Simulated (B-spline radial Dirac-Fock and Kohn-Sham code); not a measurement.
# Pu: photoemission with 150 eV photons

System: neutral plutonium in the configuration [Rn] 5f6 7s2.

Input of the calculation (task.json; shells as n, l, electrons):

```json
{"items": [{
  "Z": 94,
  "q": 0,
  "cfg": [[1, 0, 2], [2, 0, 2], [2, 1, 6], [3, 0, 2], [3, 1, 6], [3, 2, 10], [4, 0, 2], [4, 1, 6], [4, 2, 10], [4, 3, 14], [5, 0, 2], [5, 1, 6], [5, 2, 10], [5, 3, 6], [6, 0, 2], [6, 1, 6], [7, 0, 2]],
  "A": 244,
  "rrms": 5.8948,
  "do": ["binding", "quiet", "photo", "scan"],
  "hv": [21.22, 40.81, 60, 80, 100, 150, 200, 300, 400, 600, 800, 1000, 1253.6, 1486.9, 2000, 2984.4, 4000, 5414.7, 6000, 8047.8, 9251.7, 12000, 15000, 17479.3, 22162.9, 30000, 40000, 59318.2, 80000, 100000, 150000, 200000]
}]}
```

Run with: `python xray_run.py task.json out`

Calculated with a radial atomic solver, using independent-particle photoionisation in a Dirac-Hartree-Slater potential with a Latter tail, all multipoles, thresholds from Dirac-Fock ΔSCF. The asymmetry parameter β is from the dipole term alone. Kinetic energies are from the vacuum level. Open shells are spread statistically over j, without multiplet splitting.

```
subshell  electrons  binding (eV)  kinetic (eV)  σ (kb)      β
   5d3/2          4         120.4         29.58    1570   0.73
   5d5/2          6         111.0         38.96    1690   1.46
   5f5/2       2.57          4.67         145.3     344   1.04
   5f7/2       3.43          3.67         146.3     381   1.14
      6s          2         56.23         93.77    43.8  -0.13
   6p1/2          2         33.82         116.2    99.9   1.06
   6p3/2          4         23.64         126.4     118  -0.25
      7s          2          4.93         145.1    5.79   0.42
```

Branching ratios of the spin-orbit partners (statistical value in brackets): 5d 1.08 (1.50), 5f 1.11 (1.33), 6p 1.18 (2.00).

At such low photon energies correlation between channels can change these cross sections by tens of per cent.
